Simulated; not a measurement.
Species: Gd. Configuration: [Xe] 4f7 5d1 6s2. Method: Dirac Kohn-Sham, LDA (Slater exchange, VWN5 correlation), spin-unpolarised, spherical densities, point nucleus; open shells fill j = l - 1/2 first; computed with a radial shooting solver on a logarithmic mesh with Libxc functionals.

Spin-orbit splittings of the eigenvalues, e(l+1/2) - e(l-1/2), with zeta = 2 splitting/(2l+1) and mean radii in bohr:

| shell | occ. | splitting (eV) | zeta (eV) | <r> j=l-1/2 | <r> j=l+1/2 |
|---|---|---|---|---|---|
| 2p | 6 | 695.1 | 463.4 | 0.07749 | 0.08432 |
| 3p | 6 | 142.5 | 95.00 | 0.2338 | 0.2469 |
| 3d | 10 | 31.08 | 12.43 | 0.2188 | 0.2229 |
| 4p | 6 | 31.88 | 21.26 | 0.5649 | 0.5948 |
| 4d | 10 | 5.762 | 2.305 | 0.6305 | 0.6410 |
| 4f | 7 | 0.7547 | 0.2156 | 0.8617 | 0.8749 |
| 5p | 6 | 4.399 | 2.932 | 1.497 | 1.595 |
| 5d | 1 | 0.2683 | 0.1073 | 2.781 | 2.885 |
| 6p | 0 | 0.2545 | 0.1697 | 5.307 | 5.673 |

Run time: the calculation behind this took 0.28 s (wall time) on one thread (processor not recorded).
